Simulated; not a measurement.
The nuclear charge of neutral protactinium is varied continuously with 91 electrons held in [Rn] 5f2 6d1 7s2. Calculated with a radial shooting solver on a logarithmic mesh with Libxc functionals: scalar-relativistic Kohn-Sham, PBEsol, spin-polarised, spherical densities, point nucleus; open shells are filled with parallel spins first (spin-orbit coupling, left out, can overturn this in heavy ions). By the Hellmann-Feynman theorem dE/dZ = E(electron-nucleus)/Z, the electronic potential at the nucleus. The scalar-relativistic energy here is not variational (the density holds large components alone), so the two differ by a part that grows with Z.

Z      E (hartree)  E(electron-nucleus)/Z (hartree)  HOMO  e(HOMO) (eV)  <r> HOMO (bohr)
90.75  -27008.3295                         -752.238    5f        -0.453            1.714
91     -27199.2448                         -755.730    6d        -2.707            3.252
91.25  -27391.0625                         -759.226    6d        -4.379            3.069
91.5   -27583.7841                         -762.729    6d        -6.205            2.922
91.75  -27777.4119                         -766.241    6d        -8.163            2.799
92     -27971.9483                         -769.761    7s       -10.189            3.608

The central difference of E at Z = 91 is -765.466 hartree, to compare with the third column; the second derivative is -14.4 hartree.

Time and hardware: 6 timed runs behind this took 0.39 to 0.41 s of wall time each (median 0.4 s), on one thread (processor not recorded).
